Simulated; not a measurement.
Values are calculated unless marked as measured or tabulated.
Question: Level of theory: scalar-relativistic Kohn-Sham, exchange-only LDA, spin-polarised, spherical densities, finite nucleus; open shells are filled with parallel spins first (spin-orbit coupling, left out, can overturn this in heavy ions); Fermi nuclear charge, rms radius of each element as measured or else 0.836 A^(1/3) + 0.57 fm (a radial shooting solver on a logarithmic mesh with Libxc functionals). Response by self-consistent Sternheimer equations with the Hartree and adiabatic exchange-only LDA kernel, the relativistic mass of each level held fixed and spin-orbit coupling left out. For heavy and open-shell atoms this level of theory can miss by tens of per cent. Rank Ra+, No+, Zr+, I+, Gd+, Sg (NIST ground configurations) by static dipole polarisability, largest first.

Answer: Ra+ 104.6, Gd+ 69.04, Sg 67.46, Zr+ 56.87, No+ 45.50, I+ 21.20 bohr^3.

Timing: 6 timed runs behind this needed 0.86 to 2.5 s of wall time each (median 1.7 s), on one thread (processor not recorded).
